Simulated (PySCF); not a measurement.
Distorted geometries of [Yb(mal)]2+

[Yb(mal)]2+ (singlet in the valence; each metal's 4f electrons, 13 of them, lie in its core potential, out of spins and levels). PySCF 2.14.0, RKS TPSS, Yb lcecp-1-SVP with ECP59, O def2-SVP, C def2-SVP, H def2-SVP; non-relativistic Hamiltonian with scalar-relativistic core potentials where named; density fitting; no spin-orbit coupling. Relaxed geometry:

```xyz
9

Yb    0.0000    0.0000   -0.4690
O     1.3038    0.0000    1.0614
O    -1.3038    0.0000    1.0614
C     1.2265    0.0000    2.3803
C    -1.2265    0.0000    2.3803
C     0.0000    0.0000    3.0566
H     2.1919    0.0000    2.9113
H    -2.1919    0.0000    2.9113
H     0.0000    0.0000    4.1520
```

Order these distorted geometries by energy above the relaxed one, lowest first.
A.
```xyz
9

Yb   -0.0459   -0.0141   -0.5204
O     1.2346   -0.0605    1.0691
O    -1.2851    0.0319    1.0670
C     1.0976   -0.0038    2.3570
C    -1.1835   -0.0209    2.3724
C     0.0969    0.0477    3.1003
H     2.2774   -0.0292    2.9520
H    -2.2564   -0.0114    2.9772
H     0.0644    0.0603    4.0711
```
B.
```xyz
9

Yb   -0.1135    0.1848   -0.5671
O     1.5681    0.0005    0.8194
O    -1.5021   -0.0867    0.9965
C     1.2254    0.1112    2.6576
C    -1.3746    0.0934    2.3703
C     0.0372   -0.2181    3.2647
H     2.2877   -0.0498    2.7297
H    -2.2833   -0.1339    2.9909
H     0.1552    0.0985    4.1837
```
C.
```xyz
9

Yb    0.0560   -0.1271   -0.3581
O     1.1268   -0.0682    1.1268
O    -1.2402   -0.1786    0.9676
C     1.1210    0.0759    2.3898
C    -1.1791    0.0017    2.2838
C     0.2039   -0.0489    2.9772
H     2.2952    0.0026    2.8154
H    -2.4101    0.1419    2.9315
H     0.0265    0.2007    4.3117
```

A (2.06 eV), B (5.35 eV), C (6.99 eV).

Which forces (eV/Å) act in the one that lies 6.99 eV up?


```
Yb    1.48  -0.23  -7.61
O     3.02   0.39  -2.70
O    -3.94   0.47   5.74
C    29.30   1.34 -10.76
C    -1.90  -0.69   1.56
C   -29.89  -0.53  20.55
H    -2.95   0.78  -0.59
H     4.02  -0.38  -1.95
H     0.86  -1.14  -4.23
```
Forces carry noise of the integration grid, about 0.01 to 0.03 eV/Å.

No frequency check is given that shows the relaxed geometry to be a minimum. An lcecp potential fixes the number of 4f electrons, so in runs with it no electron can move into or out of that shell.

Run times: 4 timed runs behind this (inputs of 9 atoms) needed 9.6 to 62 s of wall time each, on 2 threads of Arm Neoverse V1. The hosts were shared with other jobs, which can slow a run.
